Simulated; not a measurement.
Species: the lawrencium ion Lr25+. Configuration: [Xe] 4f14 5d10.

Calculated with a radial shooting solver on a logarithmic mesh with Libxc functionals: scalar-relativistic Kohn-Sham, PBE, spin-unpolarised, spherical densities, point nucleus.

Energy parts (eV):
total: -1015631.02
kinetic: 1274174.88
electron-nucleus: -2593416.35
Hartree: 318744.97
exchange-correlation: -15134.52

Orbitals (lengths in bohr, moments of r in powers of bohr):
orbital  occ.  eigenvalue (eV)  <1/r>      <r>
1s          2        -154992.7  154.8  0.01138
2s          2        -30842.74  36.47  0.04776
2p          6        -24469.36  27.99  0.04634
3s          2        -8532.310  13.22   0.1238
3p          6        -6809.294  10.90   0.1311
3d         10        -5591.539  9.954   0.1201
4s          2        -2768.075  5.807   0.2646
4p          6        -2206.919  4.909   0.2906
4d         10        -1741.667  4.427   0.2995
4f         14        -1283.181  4.094   0.2866
5s          2        -1104.289  2.773   0.5214
5p          6        -913.1933  2.377   0.5832
5d         10        -738.7266  2.097   0.6397

The highest occupied level is 5d at -738.73 eV. The density falls to 0.001 e/bohr^3 at r = 1.55 bohr.

The calculation behind this took 0.16 s (wall time) on one thread (processor not recorded).
